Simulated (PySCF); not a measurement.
Species: C7H14SSi.
Numbering: `[SiH3:1][S:2][C@H:3]1[CH2:4][C@H:5]2[CH2:6][C@H:7]([CH2:8]2)[CH2:9]1` (hydrogens: H10, H11, H12 on Si1; H13 on C3; H14, H15 on C4; H16 on C5; H17, H18 on C6; H19 on C7; H20, H21 on C8; H22, H23 on C9)

Method used: PySCF 2.14.0, PBE0-D3(BJ)/def2-SVP geometry optimisation, gas phase.

(1) What internal coordinates does the optimisation give?

Results:

(1) 
```tsv
bond	length (bohr)
Si1–S2	4.042
S2–C3	3.474
C3–C4, C3–C9	2.899
C4–C5, C7–C9	2.893
C5–C6, C6–C7	2.913
C5–C8, C7–C8	2.925
Si1–H10, Si1–H11, Si1–H12	2.824
C3–H13	2.080
C4–H14, C9–H23	2.082
C4–H15, C9–H22	2.084
C5–H16, C7–H19	2.080
C6–H17	2.084
C6–H18	2.079
C8–H20	2.078
C8–H21	2.081
```

Bonds in one row agree within 0.02 bohr and their mean is given. A selection of angles:
```tsv
angle	degrees
S2–Si1–H10	110.1
S2–Si1–H11	113.4
S2–Si1–H12	106.0
H10–Si1–H11	108.0
H10–Si1–H12	110.3
Si1–S2–C3	100.7
S2–C3–C4	108.5
S2–C3–C9	113.7
S2–C3–H13	106.1
C4–C3–C9	112.8
C4–C3–H13	107.3
C3–C4–C5	110.3
C3–C4–H14	108.8
C3–C4–H15	110.6
C5–C4–H14	111.5
C5–C4–H15	109.0
H14–C4–H15	106.6
C4–C5–C6	109.2
C4–C5–C8	111.2
C4–C5–H16	111.1
C6–C5–C8	86.6
C6–C5–H16	118.1
C8–C5–H16	118.3
C5–C6–C7	86.5
C5–C6–H17	117.9
C5–C6–H18	111.8
H17–C6–H18	109.3
C7–C8–H20	111.0
C7–C8–H21	119.3
C5–C8–C7	86.1
H20–C8–H21	108.7
C3–C9–H22	110.2
```

Dihedral angles: Si1–S2–C3–C4 166° (antiperiplanar); S2–C3–C4–C5 160° (antiperiplanar); C3–C4–C5–C6 -65° (synclinal); C4–C5–C6–C7 83° (synclinal); C5–C6–C7–C8 28° (synperiplanar); C6–C7–C8–C5 -28° (synperiplanar); C6–C7–C9–C3 65° (synclinal); S2–C3–C9–C7 -157° (antiperiplanar); C4–C5–C8–C7 -81° (synclinal).

The 4-membered ring C5–C6–C7–C8 has internal angles of 86.1° to 86.6°; it is puckered, 0.19 Å rms from its mean plane, widest ring torsion 28°. Of the pairs four or more bonds apart, C3···H21 is among the closest relative to their van der Waals radii: 2.69 Å, 93 % of the sum of Bondi's values. The 6-membered ring C3–C4–C5–C8–C7–C9 has internal angles of 86.1° to 112.8° (sum 642°, against 720° for a flat polygon); it is puckered, 0.38 Å rms from its mean plane, widest ring torsion 81°. Si1 (SiH3 silicon) is distorted tetrahedral (angles from 106.0° to 113.4°). The 6-membered ring C3–C4–C5–C6–C7–C9 has internal angles of 86.5° to 112.8°; it is puckered, 0.31 Å rms from its mean plane, widest ring torsion 83°.

Point group: C1 (no symmetry element, even within 0.4 Å). Not checked by PBE0-D3(BJ)/def2-SVP frequencies. One conformer, not necessarily the lowest.

The run took 3.6 min wall on Arm Neoverse N1, one thread, shared host with 64 logical CPUs at a one-minute load of 56, and the process peaked at 1.0 GiB of memory. That covers the optimisation of the geometry.
